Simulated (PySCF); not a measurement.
B(Me)2(vinyl) (C₄H₉B), SMILES C=CB(C)C.

Geometry: B3LYP-D3(BJ)/def2-SVP. One conformer was computed; it need not be the lowest.

Two levels are set side by side: TDDFT-PBE/def2-SVPD (PySCF) and TDDFT-PBE0/def2-SVPD (PySCF). Vertical, same geometry. The lowest singlet is HOMO−1→LUMO 83 %, HOMO−2→LUMO 17 % with PBE and HOMO−1→LUMO 92 % with the other functional; states are paired by order. Differences are taken from unrounded values.

```
quantity                               TDDFT-PBE0  TDDFT-PBE  TDDFT-PBE minus TDDFT-PBE0
-------------------------------------  ----------  ---------  --------------------------
lowest singlet excitation (eV)               5.43       4.85                       -0.58
lowest triplet excitation (TDA) (eV)         3.69       3.77                        0.08
first bright state (f over 0.05) (eV)        6.16       5.86                       -0.30
its oscillator strength                      0.34       0.30                       -0.04
```

A lower first singlet is the usual sign of a functional without exact exchange. Differences between two approximate levels are no errors against the true value.

Rough cost on one machine, each run with all the roots and properties that it gave: TDDFT-PBE0 against TDDFT-PBE about 3 times.
